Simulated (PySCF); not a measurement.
Compound: C₃H₈N₂Si.
Geometry (PBE0-D3(BJ)/def2-SVP, Å), atoms numbered from 1 in this order:
```
atom  x, y, z in Å
C1    -2.7415    0.2208    0.1340
N2    -1.4302   -0.1002   -0.3525
C3    -0.5470    0.8112   -0.4051
Si4    1.1990    0.3730   -0.9781
C5     2.2913    0.1031    0.5572
N6     3.3381    0.7532    0.8760
H7    -3.4855   -0.0288   -0.6401
H8    -2.9729   -0.4216    0.9992
H9    -2.8658    1.2823    0.4280
H10   -0.7796    1.8504   -0.0720
H11    1.8075    1.5093   -1.7412
H12    1.1491   -0.8618   -1.8114
H13    1.9774   -0.6952    1.2591
H14    3.5497    1.4701    0.1696
```

Computed, not measured: PySCF 2.14.0, PBE0-D3(BJ)/def2-SVP geometry optimisation, gas phase.

Take the most abundant isotopes and a rigid rotor. The values belong to one conformer with, in the numbering `[H]/[N:6]=[CH:5]\[SiH2:4]/[CH:3]=[N:2]/[CH3:1]`, N2–C3–Si4–C5 -98°, C3–Si4–C5–N6 -120°.

Question: Give the principal moments of inertia and the rotational constants in GHz.

Answer: Ia = 64.64, Ib = 431.88, Ic = 464.25 u·Å²; 505379 MHz·u·Å²/I gives 7818, 1170 and 1089 MHz, that is A = 7.8181, B = 1.1702, C = 1.0886 GHz.

Question: What kind of rotor is it?

Answer: A near-prolate asymmetric top; Ray's κ = -0.976.

Question: Is it planar, by Δ = Ic − Ia − Ib?

Answer: Not planar: Δ = Ic − Ia − Ib = -32.28 u·Å². For a rigid frame Δ = −2 Σ m c², so Σ m c² = 16.14 u·Å² lies off the ab plane: 8.96 from hydrogen and 7.18 from heavier atoms. The atom farthest from that plane is 1.55 Å away.

Question: Which lines would a microwave search look for?

Answer: The dipole components are |μa| = 2.00 D, |μb| = 0.57 D, |μc| = 1.26 D. Intensities carry the squares of the components, which stand as 1.00 : 0.08 : 0.40 (a : b : c). Some lines, for components of 0.1 D or more:

```
type  branch         J(Ka,Kc)    MHz  lower level (cm⁻¹)
   a       R  2(1,2) ← 1(1,1)   4436               0.297
   a       R  2(0,2) ← 1(0,1)   4517               0.075
   c       Q  2(1,2) ← 2(0,2)   6567               0.226
   b       Q  1(1,0) ← 1(0,1)   6730               0.075
   b       Q  2(1,1) ← 2(0,2)   6812               0.226
   b       R  2(1,2) ← 1(0,1)  11084               0.075
   c       Q  2(2,1) ← 2(1,1)  19944               0.453
   b       Q  2(2,0) ← 2(1,1)  19945               0.453
   b       Q  2(2,1) ← 2(1,2)  20189               0.445
   b       R  2(2,1) ← 1(1,0)  24543               0.300
```

Not checked by PBE0-D3(BJ)/def2-SVP frequencies. No vibrational averaging or centrifugal distortion is included, and the geometry carries the error of its method. A rigid rotor knows nothing of internal rotation, which can split or shift real lines. Quadrupole hyperfine structure (14N) is left out.

Cost: the PBE0-D3(BJ)/def2-SVP geometry optimisation behind this (14 atoms in its input) took 24 s (wall time) on one thread of Arm Neoverse V2, with a peak memory of 0.52 GiB. The host was shared with other jobs, which can slow a run.
